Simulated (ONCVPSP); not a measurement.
## What the settings do to the ONCV potential of Am (Z = 95)

Base potential:

| Quantity | Value |
| --- | --- |
| Element | Am |
| Generator | ONCVPSP 4.0.1 |
| Type | optimised norm-conserving Vanderbilt (ONCV) |
| Functional | PBEsol |
| Relativity | scalar-relativistic |
| Frozen core | [Xe] 4f14 5d10 |
| Valence charge | 17 |
| Reference configuration | 5f7 6s2 6p6 7s2 |
| Partial waves | 6s+7s: rc 2.35 bohr, ncon 5, nbas 9, qcut 4.8 1/bohr, 2 projectors; 6p: rc 1.60 bohr, ncon 4, nbas 8, qcut 5.6 1/bohr, 2 projectors, debl 2.7 Ha; d scattering state at 0.46 Ha: rc 2.55 bohr, ncon 4, nbas 7, qcut 4.1 1/bohr, 3 projectors, debl 2.1 Ha; 5f: rc 1.40 bohr, ncon 5, nbas 10, qcut 12.6 1/bohr, 2 projectors, debl 0.5 Ha |
| Local potential | polynomial inside 1.05 bohr (lpopt 5, dvloc0 3 Ha) |
| Core correction | Teter function fitted to the true core (icmod 2), fcfact 0.7 |

In the d channel the program set the typed energies aside and used 0.050, 2.150, 4.250 Ha.

Cutoffs, loose and tight: the cutoffs (Ha) at which the residual kinetic energy of the hardest occupied pseudo-wave falls to 1 and 0.1 mHa per electron. They do not see the model core or the augmentation charge, which bear on the density cutoff. Test errors are all-electron minus pseudo excitation energies from the reference, over the configurations 5f7 6s2 6p6 7s1; 5f7 6s2 6p6 7s0; 5f6 6s2 6p6 7s0; 5f7 6s1 6p6 7s2. A dash means not determined; rows that change the core or the reference have their own tests. The largest error is taken over the tests solved by every variant that gives reliable tests at all: 5f7 6s1 6p6 7s2; 5f7 6s2 6p6 7s0; 5f7 6s2 6p6 7s1.

A true bound ghost makes a file unfit for plane-wave use even where its test errors are small: the radial tests pick states by their node count and pass the ghost by.

```tsv
change	outcome	cutoff, loose	cutoff, tight	bound ghosts	GHOST(+) flags above zero	largest test error (meV)
base	generated, projector energies reset by the program	60 Ha	68 Ha	s, p	d	-120
s: ncon 3, nbas 7	generated, projector energies reset by the program	60 Ha	68 Ha	s, p	d	-193
core correction none	generated, projector energies reset by the program	60 Ha	68 Ha	s, p	d	-106
s: nbas 10	generated, projector energies reset by the program	60 Ha	68 Ha	s, p	d	-131
p: qcut 3.7	generated, projector energies reset by the program	68 Ha	81 Ha	s	p, d	-117
all radii but the core radius scaled by about 1.03 (s 2.42, p 1.66, d 2.64, f 1.44 bohr); local potential polynomial inside 1.08 bohr (lpopt 5, dvloc0 3 Ha)	generated, projector energies reset by the program	59 Ha	67 Ha	s	p, d	-133
s: qcut 4; p: qcut 4.7; d: qcut 3.4; f: qcut 10.5	generated, projector energies reset by the program	51 Ha	87 Ha	s, p	d	-163
s: qcut 3.3	generated, projector energies reset by the program	60 Ha	68 Ha	s, p	d	-199
```

Cost: 8 timed runs behind this took 6.7 to 7.6 s of wall time each (median 7.1 s), on one thread (processor not recorded).
